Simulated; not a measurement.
Rf III, 102 electrons, occupied as [Rn] 5f14 7s2. All-electron calculation, Dirac Kohn-Sham, LDA (Slater exchange, Perdew-Wang correlation), spin-unpolarised, spherical densities, finite nucleus; Fermi nuclear charge, rms radius 5.95 fm (estimated from 0.836 A^(1/3) + 0.57 fm). Program: a radial shooting solver on a logarithmic mesh with Libxc functionals.

Normalised radial functions P(r) = r R(r) (large component), r in bohr:

```
   r/bohr * 5d5/2, o 5f7/2, + 7s1/2 (the largest magnitude, 1.4, reaches the edge; | marks zero, & curves that meet)
 0.000561                             &+
0.0006583                             &+
0.0007664                             &+
0.0008994                             &+
 0.001047                             &+
 0.001229                             &+
  0.00143                             &+
 0.001679                             &+
 0.001954                             &+
 0.002293                             &+
  0.00267                             &+
 0.003133                             &+
 0.003647                             &+
  0.00428                             &+
 0.004983                             &+
 0.005847                             &+
 0.006807                             &+
 0.007988                             &+
   0.0093                             &+
  0.01091                             &
   0.0127                             &*
  0.01479                             &*
  0.01736                            +o*
  0.02021                            +o *
  0.02371                           + o *
   0.0276                           + o  *
  0.03239                           + o    *
  0.03771                            +o     *
  0.04426                            +|o      *
  0.05152                             +o       *
  0.06046                             |+o       *
  0.07038                             | +o       *
   0.0826                             | + o      *
  0.09616                             | +  o   *
   0.1128                             |+    *o
   0.1314                             +*       o
   0.1542                        *  + |          o
   0.1795                  *       +  |           o
   0.2106              *           +  |          o
   0.2452              *            + |         o
   0.2877                 *           +     o
   0.3349                         *   |o+
   0.3899                        o    |   + *
   0.4576                  o          |   +           *
   0.5327             o               | +                     *
   0.6251         o                  +|                          *
   0.7278        o                +   |                         *
    0.854        o             +      |                    *
   0.9942          o           +      |              *
    1.167             o           +   |         *
    1.358                 o           +    *
    1.594                    o        |  * +
    1.856                       o     |*        +
    2.178                         o   *            +
    2.535                           o *             +
    2.975                            o*            +
    3.463                            o*         +
    4.064                             &      +
    4.731                             &   +
    5.552                             & +
    6.464                             &+
    7.585                             &
    8.831                             &
```

5d5/2: eigenvalue -179.85 eV, 2 radial nodes at r = 0.135, 0.357 bohr, <r> = 0.701 bohr, 90 % of the charge inside 1.02 bohr. 5f7/2: eigenvalue -34.768 eV, 1 radial node at r = 0.347 bohr, <r> = 0.954 bohr, 90 % of the charge inside 1.50 bohr. 7s1/2: eigenvalue -20.625 eV, 6 radial nodes at r = 0.0121, 0.0516, 0.133, 0.289, 0.598, 1.35 bohr, <r> = 2.82 bohr, 90 % of the charge inside 4.01 bohr.

The run behind this needed 0.25 s (wall time) on one thread (processor not recorded).
